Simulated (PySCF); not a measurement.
`CO[C@@H]1C[C@H](C)[S@@]1=O`, C5H10O2S

Geometry:
```tsv
atom	x (Å)	y (Å)	z (Å)
C1	-2.908	-0.059	-0.544
O2	-1.706	0.672	-0.610
C3	-0.820	0.376	0.395
C4	0.529	1.067	0.264
C5	1.401	-0.130	0.638
C6	2.621	-0.373	-0.212
S7	0.007	-1.349	0.285
O8	0.102	-1.717	-1.126
H9	-3.433	0.133	0.400
H10	-3.519	0.276	-1.379
H11	-2.715	-1.133	-0.636
H12	-1.266	0.444	1.397
H13	0.676	1.338	-0.781
H14	0.655	1.955	0.884
H15	1.609	-0.178	1.706
H16	3.222	-1.184	0.193
H17	3.235	0.523	-0.275
H18	2.301	-0.651	-1.216
```

Computed, not measured: TDDFT CAM-B3LYP/def2-SVPD circular dichroism and optical rotation, one conformer, gas phase in PySCF 2.14.0. Geometry: GFN2-xTB.

The molecule is flexible and this is one conformer; a measurement averages over conformers.

(1) Draw the ECD and absorption spectra from the lowest 8 states, each a Gaussian of half-width 0.2 eV at 1/e height.

Results:

(1) 
| E (eV) | λ (nm) | Δε (L mol⁻¹ cm⁻¹) | ε (L mol⁻¹ cm⁻¹) |
| --- | --- | --- | --- |
| 4.69 | 265 | -0.02 | 6.9 |
| 4.84 | 256 | -0.56 | 167 |
| 4.99 | 249 | -4.38 | 1320 |
| 5.14 | 241 | -10.59 | 3390 |
| 5.29 | 234 | -5.43 | 2960 |
| 5.44 | 228 | +4.67 | 1060 |
| 5.59 | 222 | +4.04 | 256 |
| 5.74 | 216 | +0.52 | 161 |
| 5.89 | 211 | -2.90 | 1220 |
| 6.04 | 205 | -9.15 | 3960 |
| 6.19 | 200 | -5.90 | 4740 |
| 6.34 | 196 | +10.15 | 3330 |
| 6.49 | 191 | +17.84 | 2280 |
| 6.64 | 187 | +28.97 | 2520 |
| 6.79 | 183 | +40.14 | 3220 |
| 6.94 | 179 | +23.22 | 1700 |

Δε uses R in velocity form, ε uses f in length form. Only the states computed contribute, so the short-wavelength end is incomplete.

Time and hardware: the PySCF run behind this (18 atoms in its input) took 2 min (wall time) on one thread of Intel Xeon Platinum 8259CL, with a peak memory of 1.2 GiB. The host was shared with other jobs.
